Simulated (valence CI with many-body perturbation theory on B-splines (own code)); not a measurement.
**Questions on Pa26+**

Computed by valence CI with perturbative core correlation (CI+MBPT): five valence electrons over a frozen Dirac-Fock core [Kr] 4d10 4f14, radial functions for each j: 9 s, 9 p, 8 d, 6 f, 3 g, 1 h, with the one-electron correlation potential Σ1, the two-electron term Σ2, the three-electron term Σ3, Breit, model QED; selected CI, second order for the rest, scaled by the run's own slope (own B-spline code, finite nucleus).

The last digits are not significant, and no measured levels were compared; by estimate large intervals hold to a few tenths of a per cent, small ones and those within an open d or f shell to about a per cent. The list stops below the first excitations out of the core.

Levels are named by their leading jj configuration (3d3/2^4 stands for four electrons in 3d with j = 3/2), which in mixed levels can hold well under half, so a name can repeat and another be missing.

Rates and lifetimes use the calculated energies. Strong lines usually hold to 10 to 20 %, long lifetimes can be off by a factor of two.

Task: What is the ground level?

Result: (5s^2 5p1/2^2 5p3/2) J=3/2, composition 47 % 5s²5p³ ²P° + 26 % 5s²5p³ ²D° + 26 % 5s²5p³ ⁴S°, g = 1.362.

Task: What are the static dipole polarisabilities of the lowest levels?

Result: (5s^2 5p1/2^2 5p3/2) J=3/2 0.171 (tensor 0.0063) bohr³, of which the core gives 0.0328.

Task: How well does LS coupling describe the low levels?

Result: Among the lowest 10 levels the leading LS term, summed over configurations, holds 59 % on average. For single configurations the figures are 57 % in LS and 94 % in jj coupling. Terms mix most in the J = 5/2 level at 114.23 eV, where the leading one holds 31 %.

Task: Among levels below 141.59 eV, which E1 lines absorb most strongly from the ground level?

Result: to (5s 5p1/2^2 5p3/2^2) J=3/2 at 9.287 nm, f = 0.454; to (5s 5p1/2^2 5p3/2^2) J=5/2 at 9.920 nm, f = 0.369; to (5s^2 5p1/2^2 5d5/2) J=5/2 at 10.85 nm, f = 0.298.

Task: Name the longest-lived excited levels whose lifetime is computed, and their main decay.

Result: (5s^2 5p1/2 5p3/2^2) J=5/2 at 62.60 eV lives 1.71 μs, mostly by M1 to (5s^2 5p1/2^2 5p3/2) J=3/2; (5s^2 5p1/2 5p3/2^2) J=1/2 at 66.70 eV lives 676 ns, mostly by M1 to (5s^2 5p1/2^2 5p3/2) J=3/2; (5s^2 5p1/2 5p3/2^2) J=3/2 at 59.39 eV lives 482 ns, mostly by M1 to (5s^2 5p1/2^2 5p3/2) J=3/2.

Cost: the calculation behind this took 68 s on one thread of Intel Xeon 6975P-C (Granite Rapids). The host was shared with other jobs, which can slow a run.
